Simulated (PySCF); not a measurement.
## Heavy-atom effects in Zr(C5H4Cl)Cl3, C$_{5}$H$_{4}$Cl$_{4}$Zr

Geometry:
```tsv
atom	x (Å)	y (Å)	z (Å)
Zr1	0.098	0.024	-1.354
C2	0.514	-0.985	0.902
Cl3	1.389	-2.456	0.979
C4	-0.891	-0.871	0.766
C5	-1.194	0.511	0.715
C6	0.018	1.237	0.816
C7	1.083	0.312	0.930
H8	-1.591	-1.702	0.703
H9	-2.188	0.941	0.594
H10	0.117	2.322	0.788
H11	2.145	0.537	1.014
Cl12	2.333	0.042	-2.086
Cl13	-0.920	1.881	-2.370
Cl14	-0.931	-1.838	-2.353
```

Calculated values (PySCF 2.14 with density-fitted X2C routines): GIAO shieldings, PBE0/pcSseg-1 (x2c-TZVPall-2c with s functions decontracted on Zr), gas phase, finite nuclei, structure from PBE0-D3(BJ)/def2-SVP.

Equivalent atoms are averaged.

Isotropic shieldings, SFX2C-1e:
| atoms | σ (ppm) |
| --- | --- |
| Zr1 | 1372 |
| C2 | 53.6 |
| C4/C7 | 63.7 |
| C5/C6 | 65.8 |
| H8/H11 | 24.64 |
| H9/H10 | 24.87 |

Problem. Give the shieldings of the two-component calculation and the changes.

Solution. 
```csv
atoms,place against the nearest atom past Zn,spin change,"σ, full (ppm)"
Zr1,itself,+374,1746
C2,bonded,+3.5,57.1
C4/C7,bonded,+0.4,64.1
C5/C6,bonded,+0.1,65.9
H8/H11,2 bonds away,-0.03,24.61
H9/H10,2 bonds away,0.00,24.88
```

Spin change: spin–orbit X2C less spin-free X2C; at a heavy nucleus it also holds the spin-dependent field terms, which shield all compounds of the element alike (a few ppm at F already). Among H and C the largest spin change is at C2 (bonded): shielded by 3.5 ppm, so its chemical shift falls against a spin-free estimate.

Problem. How much does spin–orbit coupling lower the total energy, and what happens to the HOMO–LUMO gap?

Solution. With screened-nuclear spin–orbit coupling the energy falls by 5.2 eV, nearly all of it in the cores of the heavy atoms; the gap goes from 5.55 to 5.54 eV.

Timing: of two timed runs behind this (inputs of 14 atoms), the shorter took 3.9 min of wall time and the longer 15 min, on one thread of Arm Neoverse V1. The hosts were shared, so the times are rough.
